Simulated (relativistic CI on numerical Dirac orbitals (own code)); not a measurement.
Energy levels of Th⁸⁸⁺

Method of calculation: Dirac-Coulomb-Breit CI, KLI orbitals optimised for each configuration, model QED, unscaled Slater integrals (own radial code, finite nucleus).

Configuration list: 1s2, 1s 2s, 1s 2p, 1s 3s, 1s 3p, 1s 3d, 1s 4s, 1s 4p, 1s 4d, 1s 4f, 1s 5s, 1s 5p, 1s 5d, 1s 5f, 1s 5g, 1s 6s, 1s 6p, 1s 6d, 2s2. Levels of other configurations are missing.

```csv
No.,Configuration,Term,J,E (eV),%,Lifetime (s),jj configuration (%)
1,1s2,1S,0,0,100,,closed (100)
2,1s 2s,3S,1,91284,100,1.07e-14,1s 2s (100)
3,1s 2p,3P°,1,91428,67,3.62e-17,1s 2p1/2 (100)
4,1s 2s,1S,0,91526,100,,1s 2s (100)
5,1s 2p,3P°,0,91528,100,,1s 2p1/2 (100)
6,1s 2p,3P°,2,95357,100,4.16e-15,1s 2p3/2 (100)
7,1s 2p,1P°,1,95420,67,2.13e-17,1s 2p3/2 (100)
8,1s 3s,3S,1,109444,100,1.07e-15,1s 3s (100)
9,1s 3p,3P°,1,109481,67,1.21e-16,1s 3p1/2 (100)
10,1s 3p,3P°,0,109506,100,5.04e-16,1s 3p1/2 (100)
11,1s 3s,1S,0,109508,100,1.14e-15,1s 3s (100)
12,1s 3p,3P°,2,110653,100,8.67e-16,1s 3p3/2 (100)
13,1s 3d,3D,2,110661,60,2.02e-16,1s 3d3/2 (100)
14,1s 3d,3D,1,110669,100,2.12e-16,1s 3d3/2 (100)
15,1s 3p,1P°,1,110672,67,6.84e-17,1s 3p3/2 (100)
16,1s 3d,3D,3,110965,100,2.48e-16,1s 3d5/2 (100)
17,1s 3d,1D,2,110970,60,2.35e-16,1s 3d5/2 (100)
18,1s 4s,3S,1,115606,100,1.66e-15,1s 4s (100)
19,1s 4p,3P°,1,115621,67,2.86e-16,1s 4p1/2 (100)
20,1s 4p,3P°,0,115631,100,8.82e-16,1s 4p1/2 (100)
21,1s 4s,1S,0,115632,100,1.73e-15,1s 4s (100)
22,1s 4p,3P°,2,116109,100,1.40e-15,1s 4p3/2 (100)
23,1s 4d,3D,2,116113,60,4.56e-16,1s 4d3/2 (100)
24,1s 4d,3D,1,116117,100,4.81e-16,1s 4d3/2 (100)
25,1s 4p,1P°,1,116118,67,1.59e-16,1s 4p3/2 (100)
26,1s 4d,3D,3,116243,100,5.72e-16,1s 4d5/2 (100)
27,1s 4f,3F°,3,116243,57,1.06e-15,1s 4f5/2 (100)
28,1s 4f,3F°,2,116244,100,1.06e-15,1s 4f5/2 (100)
29,1s 4d,1D,2,116245,60,5.32e-16,1s 4d5/2 (100)
30,1s 4f,3F°,4,116304,100,1.12e-15,1s 4f7/2 (100)
31,1s 4f,1F°,3,116305,57,1.12e-15,1s 4f7/2 (100)
32,1s 5s,3S,1,118383,100,2.72e-15,1s 5s (100)
33,1s 5p,3P°,1,118390,67,5.56e-16,1s 5p1/2 (100)
34,1s 5p,3P°,0,118395,100,1.53e-15,1s 5p1/2 (100)
35,1s 5s,1S,0,118396,100,2.80e-15,1s 5s (100)
36,1s 5p,3P°,2,118637,100,2.33e-15,1s 5p3/2 (100)
37,1s 5d,3D,2,118639,60,8.67e-16,1s 5d3/2 (100)
38,1s 5d,3D,1,118641,100,9.16e-16,1s 5d3/2 (100)
39,1s 5p,1P°,1,118642,67,3.07e-16,1s 5p3/2 (100)
40,1s 5d,3D,3,118706,100,1.10e-15,1s 5d5/2 (100)
41,1s 5f,3F°,3,118706,57,2.02e-15,1s 5f5/2 (100)
42,1s 5f,3F°,2,118707,100,2.02e-15,1s 5f5/2 (100)
43,1s 5d,1D,2,118707,60,1.01e-15,1s 5d5/2 (100)
44,1s 5g,3G,4,118737,55,3.58e-15,1s 5g7/2 (100)
45,1s 5f,3F°,4,118737,100,2.14e-15,1s 5f7/2 (100)
46,1s 5g,3G,3,118738,100,3.59e-15,1s 5g7/2 (100)
47,1s 5f,1F°,3,118738,57,2.14e-15,1s 5f7/2 (100)
48,1s 5g,3G,5,118756,100,3.67e-15,1s 5g9/2 (100)
49,1s 5g,1G,4,118756,55,3.67e-15,1s 5g9/2 (100)
50,1s 6s,3S,1,119861,100,4.31e-15,1s 6s (100)
51,1s 6p,3P°,1,119865,67,9.61e-16,1s 6p1/2 (100)
52,1s 6p,3P°,0,119868,100,2.46e-15,1s 6p1/2 (100)
53,1s 6s,1S,0,119869,100,4.39e-15,1s 6s (100)
54,1s 6p,3P°,2,120007,100,3.70e-15,1s 6p3/2 (100)
55,1s 6d,3D,2,120008,60,1.48e-15,1s 6d3/2 (100)
56,1s 6d,3D,1,120009,100,1.57e-15,1s 6d3/2 (100)
57,1s 6p,1P°,1,120010,67,5.28e-16,1s 6p3/2 (100)
58,1s 6d,3D,3,120047,100,1.87e-15,1s 6d5/2 (100)
59,1s 6d,1D,2,120047,60,1.73e-15,1s 6d5/2 (100)
```

Energies count from the lowest computed level; ° marks odd parity; lifetimes are radiative, by E1, M1, E2, M2 decay to levels of this space only; some are left blank where a channel outside the calculation adds to the decay or the decay crosses a small, uncertain gap. Filled j subshells are mostly left out of the jj labels.

The mean weight of the leading LS term, summed over parents, in these 59 levels is 85 %, and that of the leading jj configuration (from the same eigenvectors) 100 %, so jj coupling describes them better and the LS labels are nominal.

At this charge energies of transitions that change n are usually good to better than 1 %, and those within a shell (Δn = 0) to a few per cent.

LS names give the leading component of a level, which can be under half, so a name can repeat, a term be missing and a line seem to break the LS rules.

Cost: a run of the calculation behind this took 2.2 s (wall time) on one thread (processor not recorded).
